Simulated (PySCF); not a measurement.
## Which orbitals make which state

Species: C6H8F4.
SMILES: `FC/C=C\CCC(F)(F)F`

Computed with PySCF 2.14.0, density-fitted response routines, TDDFT B3LYP/def2-SVPD, vertical, gas phase, core orbitals frozen in the response. Geometry: PBE0-D3(BJ)/def2-SVP, one conformer, isolated molecule. Torsions of this conformer, `[F:1][CH2:2]/[CH:3]=[CH:4]\[CH2:5][CH2:6][C:7]([F:8])([F:9])[F:10]`: F1–C2–C3–C4 -143°, C3–C4–C5–C6 -107°, C4–C5–C6–C7 66°, C5–C6–C7–F8 49°.

Orbital energies (eV): HOMO-3 -10.23, HOMO-2 -9.68, HOMO-1 -9.29, HOMO -7.46, LUMO -0.51, LUMO+1 0.26, LUMO+2 0.71.

Computed singlets:

| state | E (eV) | f |
| --- | --- | --- |
| S1 | 6.72 | 0.172 |
| S2 | 6.96 | 0.149 |
| S3 | 7.28 | 0.046 |
| S4 | 7.49 | 0.012 |
| S5 | 7.57 | 0.016 |
| S6 | 7.79 | 0.017 |
| S7 | 8.17 | 0.030 |
| S8 | 8.22 | 0.0050 |
| S9 | 8.45 | 0.015 |
| S10 | 8.54 | 0.019 |

Which orbital pair leads each of S3, S4, S7 and S10, and how does its energy difference Δε compare with the excitation energy?

| state | leading configuration | weight | Δε (eV) | E (eV) | E − Δε (eV) | f | other configurations |
| --- | --- | --- | --- | --- | --- | --- | --- |
| S3 | HOMO→LUMO+2 | 0.82 | 8.17 | 7.28 | -0.89 | 0.046 | – |
| S4 | HOMO-1→LUMO | 0.94 | 8.78 | 7.49 | -1.29 | 0.012 | – |
| S7 | HOMO-2→LUMO | 0.84 | 9.17 | 8.17 | -1.00 | 0.030 | – |
| S10 | HOMO-3→LUMO | 0.75 | 9.72 | 8.54 | -1.18 | 0.019 | – |

E − Δε runs from -1.29 to -0.89 eV. Among themselves, these states come in the order of their orbital differences.

H and L stand for HOMO and LUMO. The other states: S1 6.72 eV, f 0.172, H→L (53%), H→L+1 (44%); S2 6.96 eV, f 0.149, H→L+1 (42%), H→L (32%), H→L+2 (15%); S5 7.57 eV, f 0.016, H→L+3 (82%), H→L+4 (12%); S6 7.79 eV, f 0.017, H→L+4 (85%), H→L+3 (10%); S8 8.22 eV, f 0.0050, H→L+5 (94%); S9 8.45 eV, f 0.015, H→L+6 (83%).

Triplets, Tamm–Dancoff:

```csv
state,E (eV),λ (nm),"main configurations (H = HOMO, L = LUMO)"
T1,4.30,288.5,H→L (90%)
T2,6.72,184.6,H→L+1 (88%)
T3,7.10,174.6,"H-1→L (70%), H→L+2 (20%)"
T4,7.12,174.1,"H→L+2 (71%), H-1→L (23%)"
```

Summed over the main configurations (up to three a state, each over 8%) of all 10 singlets, the electron leaves HOMO with weight 6.33, HOMO-1 with weight 0.94, HOMO-2 with weight 0.84 and HOMO-3 with weight 0.75.

The vertical ionisation energy (ΔSCF) is 9.74 eV, 1.19 eV above S10.

The TDDFT B3LYP/def2-SVPD run behind this (18 atoms in its input) took 4.2 min of wall time on one thread of Arm Neoverse N1, with a peak memory of 1.2 GiB. The host was shared with other jobs, which can slow a run.
